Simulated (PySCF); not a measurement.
**Assigning NMR signals**

Molfile (atoms numbered from 1):
```
C9H6O
     RDKit          3D

 16 16  0  0  0  0  0  0  0  0999 V2000
    1.9516    2.3034   -2.1036 C   0  0  0  0  0  0  0  0  0  0  0  0
    1.5905    1.2100   -1.7617 C   0  0  0  0  0  0  0  0  0  0  0  0
    1.2280   -0.1481   -1.4336 C   0  0  0  0  0  0  0  0  0  0  0  0
    1.6955   -1.0891   -2.0401 O   0  0  0  0  0  0  0  0  0  0  0  0
    0.2594   -0.2931   -0.3218 C   0  0  0  0  0  0  0  0  0  0  0  0
   -0.1370   -1.5782    0.0488 C   0  0  0  0  0  0  0  0  0  0  0  0
   -1.0379   -1.7580    1.0795 C   0  0  0  0  0  0  0  0  0  0  0  0
   -1.5496   -0.6571    1.7493 C   0  0  0  0  0  0  0  0  0  0  0  0
   -1.1602    0.6230    1.3860 C   0  0  0  0  0  0  0  0  0  0  0  0
   -0.2593    0.8097    0.3546 C   0  0  0  0  0  0  0  0  0  0  0  0
    2.2481    3.2731   -2.3800 H   0  0  0  0  0  0  0  0  0  0  0  0
    0.2759   -2.4199   -0.4877 H   0  0  0  0  0  0  0  0  0  0  0  0
   -1.3436   -2.7540    1.3636 H   0  0  0  0  0  0  0  0  0  0  0  0
   -2.2540   -0.7960    2.5562 H   0  0  0  0  0  0  0  0  0  0  0  0
   -1.5614    1.4775    1.9102 H   0  0  0  0  0  0  0  0  0  0  0  0
    0.0465    1.8056    0.0689 H   0  0  0  0  0  0  0  0  0  0  0  0
  1  2  3  0
  2  3  1  0
  3  4  2  0
  3  5  1  0
  5  6  2  0
  6  7  1  0
  7  8  2  0
  8  9  1  0
  9 10  2  0
 10  5  1  0
  1 11  1  0
  6 12  1  0
  7 13  1  0
  8 14  1  0
  9 15  1  0
 10 16  1  0
M  END
```

PySCF 2.14 calculation with coordinates at the GFN2-xTB level and NMR shieldings at PBE0/pcSseg-1/GIAO; one conformer, relativity neglected, no solvent model, fast rotation and ring inversion assumed for equivalent nuclei.

Scale: 13C (σref 186.93) and 1H (σref 31.72) vs TMS (reference shieldings calculated alike).

Q: Assign these signals to the numbered atoms. 13C{1H} NMR (computed): δ 180.7 (C), 141.7 (C), 140.4 (CH), 136.8 (CH), 133.9 (CH), 89.6 (CH), 84.4 (C).

A: 
180.7 → C3, carbonyl carbon of an ynone
141.7 → C5, substituted aromatic carbon
140.4 → C8, aromatic CH
136.8 → C6/C10, aromatic CH: the aromatic region
133.9 → C7/C9, aromatic CH
89.6 → C1, terminal alkyne carbon: sp carbons lie upfield of alkene carbons because the cylindrical π system leaves one tensor component strongly shielded
84.4 → C2, alkyne carbon: sp carbons lie upfield of alkene carbons because the cylindrical π system leaves one tensor component strongly shielded

C5 and C8 lie closer than the usual error of such a calculation, so a measured spectrum could show them in the other order.

Q: Assign these signals to the numbered atoms. 1H NMR (400 MHz, computed): δ 8.69 (d, 2H), 7.90 (m, 1H), 7.82 (m, 2H), 2.93 (s, 1H).

A: 
```tsv
δ (ppm)	atoms	environment	reason
8.69	H12/H16	hydrogen on an aromatic CH	ring current plus the deshielding of an ortho carbonyl group
7.90	H14	hydrogen on an aromatic CH	–
7.82	H13/H15	hydrogen on an aromatic CH	–
2.93	H11	hydrogen on a terminal alkyne carbon	it lies on the axis of the triple bond, in its shielding cone
```

H14 and H13/H15 lie closer than the usual error of such a calculation, so a measured spectrum could show them in the other order.

Shifts are as computed. Against solution values, carbons near 30 ppm lie about +3 ppm off and those near 130 ppm about +5 ppm. Of 1211 compounds with measured shifts, 218 miss one by over three times the rms of a fit or turn the order of signals round; such compounds aren't used in these exercises. Multiplicities follow the n + 1 count of equivalent neighbours, as no J values were calculated; m marks all less simple cases, F and P coupling included.

Cost: the PBE0/pcSseg-1 NMR shielding run behind this (16 atoms in its input) needed 48 s of wall time on one thread (processor not recorded).
